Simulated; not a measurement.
Harmonic frequencies (cm⁻¹) at PBE0-D4/def2-TZVP from the program: 68, 101, 111, 125, 136, 169, 218, 234, 245, 268, 292, 328, 332, 370, 458, 480, 523, 570, 593, 648, 671, 695, 726, 743, 760, 807, 1165, 1166, 1186, 1460, 1473, 1480, 3029, 3107, 3128, 3862, 3870, 3874, 3893.

Each molecule was computed in one conformer, which needn't be the lowest.

(1) Which molecule is it?
A. `C[O][W]([OH])([F])(=[S])[Cl]`
B. `[CH3][W](=[NH])(=[NH])[F]`
C. `C[O][W]([OH])([OH])([OH])([OH])[Cl]`
D. `[CH3][W](=[NH])(=[NH])[Cl]`

Answers

(1) C.

Wall-clock times of runs on species here: PBE0-D4/def2-TZVP vibrational analysis (4 runs), 2 to 6.1 min each. They ran on 2 to 4 threads of AMD EPYC 7R13 or Arm Neoverse V1 (where recorded), plus one NVIDIA H100 GPU for 2 of the runs. Some shared hosts and GPUs; development build.
